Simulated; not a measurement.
Species: BNH2Cl2, charge 0, singlet. BNH2Cl2 (SMILES ClB(Cl)N).
B3LYP-D3(BJ)/def2-TZVP minimum from the program:
```xyz
6

B     -0.2288     0.1854    -0.1886
Cl     1.3758    -0.1808    -0.8411
Cl    -0.6659    -0.3943     1.4262
N     -1.1353     0.9198    -0.9357
H     -2.0551     1.1464    -0.5970
H     -0.9212     1.2649    -1.8561
```

Atomisation energy term by term, kcal/mol (programs: the program). UHF or UKS for unpaired electrons; spin-orbit terms are left out. Correlated methods leave the cores frozen. Rows without X2C or -DK are non-relativistic. CBS(X,Y): correlation extrapolated as X^-3, Hartree-Fock from the larger set (Q,5: extrapolated as (X+1)exp(-9√X)). A bracket is a step between two methods taken in the basis named. 'core' is core correlation in cc-pwCVTZ (1s frozen past Ne), 'X2C' scalar relativity in cc-pVTZ-DK, both at CCSD(T). Where a partner has so few electrons that a lower coupled-cluster level is exact, that level stands in.

| term | basis | kcal/mol |
|---|---|---|
| Hartree-Fock | CBS(cc-pV(Q+d)Z,cc-pV(5+d)Z) | 382.92 |
| CCSD correlation | CBS(cc-pV(Q+d)Z,cc-pV(5+d)Z) | 131.49 |
| (T) | CBS(cc-pV(Q+d)Z,cc-pV(5+d)Z) | 11.49 |
| CCSDT(Q) - CCSD(T) | cc-pV(D+d)Z | 0.45 |
| core correlation | cc-pwCVTZ | 2.52 |
| scalar relativity | X2C, cc-pVTZ-DK | -0.84 |
| minus zero-point energy | B3LYP-D3(BJ)/def2-TZVP, harmonic | -21.23 |
| sum: D0 |  | 506.8 |
